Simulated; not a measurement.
Reactions of CH6SeSi2 (`[SiH3]C([SiH3])=[Se]`).

Calculated with an electronic-structure code (gas phase, PBE0-D4/def2-TZVP geometries, no zero-point term in ΔE). CBS: MP2 limit from def2 TZ/QZ plus the TZ coupled-cluster correction, frozen cores. This one scheme is used for every species. def2 core potentials past Kr. For Ge, In, Se outer-core shells are correlated without core-valence functions, which leaves a few kJ/mol of doubt a bond. Scalar relativity is left out up to krypton. One conformer a species, not always the lowest.

```tsv
reaction	HF/CBS(def2) (eV)	CCSD(T)/CBS(def2) (eV)
`[SiH3]C([SiH3])=[Se]` + `[OH][Ge][O][SiH3]` → `[SiH3][O][Ge][O][SiH3]` + `[SiH3]C=[Se]`	-1.24	-0.95
`[SiH3]C([SiH3])=[Se]` + `[CH3][In]([NH2])[OH]` → `[CH3][In]([NH2])[O][SiH3]` + `[SiH3]C=[Se]`	-1.40	-1.10
`[SiH3]C([SiH3])=[Se]` + `OB[SiH3]` → `[SiH3]BO[SiH3]` + `[SiH3]C=[Se]`	-1.08	-0.78
`[SiH3]C([SiH3])=[Se]` + `OP[SiH3]` → `OP([SiH3])[SiH3]` + `[SiH3]C=[Se]`	-0.09	-0.13
`[SiH3]C([SiH3])=[Se]` + `C=CCN` → `C=CCN[SiH3]` + `[SiH3]C=[Se]`	-0.62	-0.46
`[SiH3]C([SiH3])=[Se]` + `N=CCF` → `FC/C=N\[SiH3]` + `[SiH3]C=[Se]`	-0.36	-0.18
`[SiH3]C([SiH3])=[Se]` → `[SiH3]C=[Se]` + `[SiH2]`	2.23	2.51
`[SiH3]C([SiH3])=[Se]` → `C[SiH]1[SiH2][Se]1`	-2.23	-2.37
`[SiH3]C([SiH3])=[Se]` + `O[Si]O[SiH3]` → `[SiH3]O[Si]O[SiH3]` + `[SiH3]C=[Se]`	-1.25	-0.91
`[SiH3]C([SiH3])=[Se]` + `[CH2]1[NH][AlH]1` → `[SiH3][N]1[CH2][AlH]1` + `[SiH3]C=[Se]`	-0.88	-0.66
```

Largest T1 diagnostic: 0.015, for `[CH2]1[NH][AlH]1`.

Wall-clock times of runs on species here (3 to 14 atoms): PBE0-D4/def2-TZVP relaxation (20 runs), 1.3 s to 2 min each on 2 to 4 threads, plus one NVIDIA H100 GPU for 3 of the runs; PBE0-D4/def2-TZVP vibrational analysis (17 runs), 0.9 s to 4.2 min each on 2 to 4 threads, plus one NVIDIA H100 GPU for 3 of the runs. They ran on various AMD EPYC, Arm Neoverse and Intel Xeon processors (where recorded). Some hosts and some GPUs were shared with other jobs. The program was a development build.
